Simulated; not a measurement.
**Nudged elastic band run: FH7N2Si**

Input file:

```yaml
crystal:
  periodic: [false, false, false]
  atoms:
    - { symbol: Si, position_ang: [-0.160462, -0.940221, -0.021439] }
    - { symbol: "N", position_ang: [1.074513, 0.114452, -0.737603] }
    - { symbol: H, position_ang: [-0.652834, -2.039252, -0.898595] }
    - { symbol: H, position_ang: [0.571955, -1.549583, 1.124667] }
    - { symbol: "N", position_ang: [-1.48628, 0.105405, 0.271919] }
    - { symbol: H, position_ang: [0.899202, 1.411285, 0.362528] }
    - { symbol: F, position_ang: [0.580389, 1.953326, 1.105668] }
    - { symbol: H, position_ang: [2.02737, -0.241133, -0.719153] }
    - { symbol: H, position_ang: [0.866793, 0.466038, -1.669591] }
    - { symbol: H, position_ang: [-1.288399, 0.952353, 0.797332] }
    - { symbol: H, position_ang: [-2.432245, -0.232771, 0.384366] }
basis:
  gaussian: { orbitals: "6-31G*" }
hamiltonian:
  xc: b3lyp
neb:
  order_check: false
  images: 7
  f_tol: 0.05
  max_iterations: 60
  initial_path: linear
  final_atoms:
    - { symbol: Si, position_ang: [-0.32302397, -0.90449836, 1.09242211] }
    - { symbol: "N", position_ang: [1.59323313, 1.10681709, -1.51953729] }
    - { symbol: H, position_ang: [0.16948819, -1.95217031, 0.17004772] }
    - { symbol: H, position_ang: [-0.79744263, -1.42956593, 2.39266369] }
    - { symbol: "N", position_ang: [-1.6457131, -0.11793255, 0.34328633] }
    - { symbol: H, position_ang: [1.67565787, 0.94909071, -0.51627501] }
    - { symbol: F, position_ang: [0.94978203, 0.04884872, 1.43463426] }
    - { symbol: H, position_ang: [1.61167452, 0.18921108, -1.96192453] }
    - { symbol: H, position_ang: [0.66223729, 1.48967344, -1.67584184] }
    - { symbol: H, position_ang: [-2.27216288, 0.47445065, 0.87426115] }
    - { symbol: H, position_ang: [-1.62372845, 0.14597447, -0.63363759] }
```

Command:

```bash
$ dft run input.yaml --threads 2 --pin off --max-ram 3072MiB --backend cpu --events-out ev --progress --plain --runs-dir out
```

Output, in part (warnings, iteration lines, the closing report on the highest movable image, with atoms numbered from 0):

```
NEB end point (image 0): max|allowed force component| = 1.147e-2 eV/Å (the criterion of neb.relax_end_points is 1.000e-2)
NEB end point (image 8): max|allowed force component| = 1.459e-2 eV/Å (the criterion of neb.relax_end_points is 1.000e-2)
NEB iter   1: max|band force component| = 5.636e1 eV/Å  barrier→ = 13.3273 eV  barrier← = 14.1423 eV  Δτ_max = 0.2000 Å  (222 SCF iters)
NEB iter   2: max|band force component| = 1.119e1 eV/Å  barrier→ = 2.3255 eV  barrier← = 3.1405 eV  Δτ_max = 0.2000 Å  (204 SCF iters)
NEB iter   3: max|band force component| = 5.882e0 eV/Å  barrier→ = 0.9942 eV  barrier← = 1.8091 eV  Δτ_max = 0.2000 Å  (188 SCF iters)
NEB iter   4: max|band force component| = 3.262e0 eV/Å  barrier→ = 0.7034 eV  barrier← = 1.5183 eV  Δτ_max = 0.1989 Å  (182 SCF iters)
NEB iter   5: max|band force component| = 1.614e0 eV/Å  barrier→ = 0.4292 eV  barrier← = 1.2441 eV  Δτ_max = 0.1992 Å  (181 SCF iters)
NEB iter   6: max|band force component| = 7.826e-1 eV/Å  barrier→ = 0.4314 eV  barrier← = 1.2464 eV  Δτ_max = 0.1835 Å  (178 SCF iters)
NEB iter   7: max|band force component| = 1.237e0 eV/Å  barrier→ = 0.4551 eV  barrier← = 1.2701 eV  Δτ_max = 0.0936 Å  (171 SCF iters)
NEB iter   8: max|band force component| = 4.030e-1 eV/Å  barrier→ = 0.4831 eV  barrier← = 1.2981 eV  CI = image 2  Δτ_max = 0.1894 Å  (168 SCF iters)
NEB iter   9: max|band force component| = 1.148e0 eV/Å  barrier→ = 0.4871 eV  barrier← = 1.3021 eV  CI = image 2  Δτ_max = 0.0940 Å  (173 SCF iters)
NEB iter  10: max|band force component| = 4.808e-1 eV/Å  barrier→ = 0.4659 eV  barrier← = 1.2809 eV  CI = image 2  Δτ_max = 0.1910 Å  (170 SCF iters)
NEB iter  11: max|band force component| = 1.630e0 eV/Å  barrier→ = 0.4562 eV  barrier← = 1.2712 eV  CI = image 2  Δτ_max = 0.0932 Å  (172 SCF iters)
NEB iter  12: max|band force component| = 3.133e-1 eV/Å  barrier→ = 0.4522 eV  barrier← = 1.2672 eV  CI = image 2  Δτ_max = 0.1850 Å  (177 SCF iters)
NEB iter  13: max|band force component| = 9.712e-1 eV/Å  barrier→ = 0.4503 eV  barrier← = 1.2653 eV  CI = image 2  Δτ_max = 0.0942 Å  (170 SCF iters)
NEB iter  14: max|band force component| = 3.307e-1 eV/Å  barrier→ = 0.4488 eV  barrier← = 1.2637 eV  CI = image 2  Δτ_max = 0.1906 Å  (166 SCF iters)
NEB iter  15: max|band force component| = 1.485e0 eV/Å  barrier→ = 0.4484 eV  barrier← = 1.2634 eV  CI = image 2  Δτ_max = 0.0947 Å  (170 SCF iters)
NEB iter  16: max|band force component| = 2.440e-1 eV/Å  barrier→ = 0.4480 eV  barrier← = 1.2630 eV  CI = image 2  Δτ_max = 0.0807 Å  (161 SCF iters)
NEB iter  17: max|band force component| = 1.442e-1 eV/Å  barrier→ = 0.4479 eV  barrier← = 1.2629 eV  CI = image 2  Δτ_max = 0.1860 Å  (162 SCF iters)
NEB iter  18: max|band force component| = 1.590e0 eV/Å  barrier→ = 0.4478 eV  barrier← = 1.2628 eV  CI = image 2  Δτ_max = 0.0967 Å  (159 SCF iters)
NEB iter  19: max|band force component| = 4.669e-1 eV/Å  barrier→ = 0.4478 eV  barrier← = 1.2628 eV  CI = image 2  Δτ_max = 0.1145 Å  (155 SCF iters)
NEB iter  20: max|band force component| = 2.337e-1 eV/Å  barrier→ = 0.4478 eV  barrier← = 1.2628 eV  CI = image 2  Δτ_max = 0.1361 Å  (159 SCF iters)
NEB iter  21: max|band force component| = 1.626e-1 eV/Å  barrier→ = 0.4478 eV  barrier← = 1.2628 eV  CI = image 2  Δτ_max = 0.1893 Å  (159 SCF iters)
NEB iter  22: max|band force component| = 3.210e-1 eV/Å  barrier→ = 0.4478 eV  barrier← = 1.2628 eV  CI = image 2  Δτ_max = 0.0945 Å  (161 SCF iters)
NEB iter  23: max|band force component| = 1.282e-1 eV/Å  barrier→ = 0.4478 eV  barrier← = 1.2628 eV  CI = image 2  Δτ_max = 0.1858 Å  (157 SCF iters)
NEB iter  24: max|band force component| = 3.658e-1 eV/Å  barrier→ = 0.4478 eV  barrier← = 1.2628 eV  CI = image 2  Δτ_max = 0.0961 Å  (161 SCF iters)
NEB iter  25: max|band force component| = 2.250e-1 eV/Å  barrier→ = 0.4478 eV  barrier← = 1.2628 eV  CI = image 2  Δτ_max = 0.0935 Å  (156 SCF iters)
NEB iter  26: max|band force component| = 1.743e-1 eV/Å  barrier→ = 0.4478 eV  barrier← = 1.2628 eV  CI = image 2  Δτ_max = 0.0938 Å  (153 SCF iters)
NEB iter  27: max|band force component| = 1.087e-1 eV/Å  barrier→ = 0.4478 eV  barrier← = 1.2628 eV  CI = image 2  Δτ_max = 0.0945 Å  (153 SCF iters)
NEB iter  28: max|band force component| = 3.183e-1 eV/Å  barrier→ = 0.4478 eV  barrier← = 1.2628 eV  CI = image 2  Δτ_max = 0.0471 Å  (155 SCF iters)
NEB iter  29: max|band force component| = 9.982e-2 eV/Å  barrier→ = 0.4478 eV  barrier← = 1.2628 eV  CI = image 2  Δτ_max = 0.0930 Å  (148 SCF iters)
NEB iter  30: max|band force component| = 2.768e-1 eV/Å  barrier→ = 0.4478 eV  barrier← = 1.2628 eV  CI = image 2  Δτ_max = 0.0471 Å  (149 SCF iters)
NEB iter  31: max|band force component| = 8.964e-2 eV/Å  barrier→ = 0.4478 eV  barrier← = 1.2628 eV  CI = image 2  Δτ_max = 0.0932 Å  (148 SCF iters)
NEB iter  32: max|band force component| = 1.985e-1 eV/Å  barrier→ = 0.4478 eV  barrier← = 1.2628 eV  CI = image 2  Δτ_max = 0.0470 Å  (149 SCF iters)
NEB iter  33: max|band force component| = 1.109e-1 eV/Å  barrier→ = 0.4478 eV  barrier← = 1.2628 eV  CI = image 2  Δτ_max = 0.0471 Å  (141 SCF iters)
NEB iter  34: max|band force component| = 1.834e-1 eV/Å  barrier→ = 0.4478 eV  barrier← = 1.2628 eV  CI = image 2  Δτ_max = 0.0236 Å  (141 SCF iters)
NEB iter  35: max|band force component| = 7.352e-2 eV/Å  barrier→ = 0.4478 eV  barrier← = 1.2628 eV  CI = image 2  Δτ_max = 0.0469 Å  (139 SCF iters)
NEB iter  36: max|band force component| = 7.711e-2 eV/Å  barrier→ = 0.4478 eV  barrier← = 1.2628 eV  CI = image 2  Δτ_max = 0.0235 Å  (138 SCF iters)
NEB iter  37: max|band force component| = 4.699e-2 eV/Å  barrier→ = 0.4478 eV  barrier← = 1.2628 eV  CI = image 2  Δτ_max = 0.0000 Å  (306 SCF iters)
Total energy: -13689.49560503 eV, -503.0796844113 hartree
Atom 0 at    -0.090997    -0.632717     0.270719 Å, force    -0.000002     0.000002     0.000001 eV/Å
Atom 1 at     1.105698     0.194590    -0.904836 Å, force     0.000005    -0.000003     0.000001 eV/Å
Atom 2 at    -0.547775    -1.816548    -0.538064 Å, force    -0.000000    -0.000000    -0.000000 eV/Å
Atom 3 at     0.717838    -1.226110     1.359799 Å, force    -0.000001     0.000000    -0.000000 eV/Å
Atom 4 at    -1.570344     0.210926     0.421614 Å, force     0.000008    -0.000005     0.000004 eV/Å
Atom 5 at     1.109885     1.060592    -0.033260 Å, force    -0.000001     0.000001     0.000001 eV/Å
Atom 6 at     0.659797     1.256811     1.063856 Å, force    -0.000001    -0.000000    -0.000002 eV/Å
Atom 7 at     1.992290    -0.289010    -1.040089 Å, force    -0.000000    -0.000001    -0.000002 eV/Å
Atom 8 at     0.708530     0.432593    -1.811858 Å, force    -0.000002     0.000002     0.000000 eV/Å
Atom 9 at    -1.629657     1.041846     0.992984 Å, force    -0.000004     0.000003    -0.000001 eV/Å
Atom 10 at    -2.455264    -0.233073     0.219234 Å, force    -0.000002     0.000001    -0.000002 eV/Å
Dipole moment:     0.034038    -0.107150    -0.575086 e Å
```

The forces met the threshold. The profile has 2 maxima (images 2, 6) with wells between them (image 5): this band takes more than one step, which may be the mechanism or a detour left from its start path. A structure lower than the last end lies on the path between it and the top, so the climb from that side starts below the end, which may itself be a saddle point or a shallow side well. Another band between the same ends (7 images) ends at a top of the same energy, where a vibrational analysis finds 1 clearly imaginary mode. The orbitals stay closed-shell, which can raise the energy where a bond breaks towards radicals; this wasn't checked here.

Final band (atoms are numbered from 1 in the order of the input):

```
image  path coordinate (Å)  energy (kcal/mol)  Si1–N2 (Å)  H6–F7 (Å)  Si1–F7 (Å)
    0                 0.00                0.0        1.77       0.97        3.19
    1                 0.70                1.7        1.79       0.98        2.82
    2                 1.40               10.3        1.87       1.20        2.18
    3                 3.11               -9.3        2.26       2.17        1.67
    4                 4.82              -18.9        2.83       2.48        1.63
    5                 6.53              -18.9        3.66       2.19        1.63
    6                 8.25              -18.3        4.25       2.25        1.63
    7                 9.96              -18.5        4.09       2.25        1.63
    8                11.67              -18.8        3.81       2.27        1.63
```

Time of the run: 5.6 min on 2 threads of Arm Neoverse V2, on a shared host, peak memory 0.15 GiB.
